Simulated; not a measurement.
Values are calculated unless marked as measured or tabulated.
Question: The table gives one normalised radial function P(r) = r R(r) (large component) of Mc in [Rn] 5f14 6d10 7s2 7p3 (r in bohr). Code: a radial shooting solver on a logarithmic mesh with Libxc functionals. Model: Dirac Kohn-Sham, PW91, spin-unpolarised, spherical densities, finite nucleus; open shells fill j = l - 1/2 first; Fermi nuclear charge, rms radius 6.1 fm (estimated from 0.836 A^(1/3) + 0.57 fm).

r           P
0.002251   0.0149
0.003125   0.0256
0.004339   0.0431
0.006023   0.0705
0.008361   0.1103
0.01161    0.1622
0.01598    0.2154
0.02219    0.2472
0.0308     0.2109
0.04276    0.0625
0.05936   -0.1743
0.0824    -0.3302
0.1144    -0.1631
0.1588     0.2796
0.2204     0.4211
0.306     -0.1373
0.4248    -0.6401
0.5897    -0.1132
0.8186     0.8666
1.136      1.1138
1.577      0.6522
2.19       0.2047
3.04       0.0331
4.22       0.0024
5.858      0.0001
8.132      0.0000
11.29      0.0000

Which n and l does it have? It may be an empty orbital.

Answer: n = 6, l = 1: the number of nodes gives n - l - 1 = 4, the rise at small r points to l (this Dirac orbital starts outside the nucleus as r^gamma with gamma = sqrt((l + 1)^2 - (Z/c)^2) = 1.82; the j = 3/2 orbital of l + 1 starts with the same power, but with a smaller coefficient, and then steepens), and the extent must fit the shell. The curve is that of 6p3/2; the two j differ most near the nucleus, where j = l - 1/2 has the larger amplitude, and in heavy atoms j = l - 1/2 is also the more compact. 6p3/2: eigenvalue -72.340 eV, 4 radial nodes at r = 0.0469, 0.130, 0.288, 0.612 bohr, <r> = 1.14 bohr, 90 % of the charge inside 1.62 bohr.

The run behind this took 0.24 s on one thread of Intel Xeon Platinum 8375C. The host was shared with other jobs.
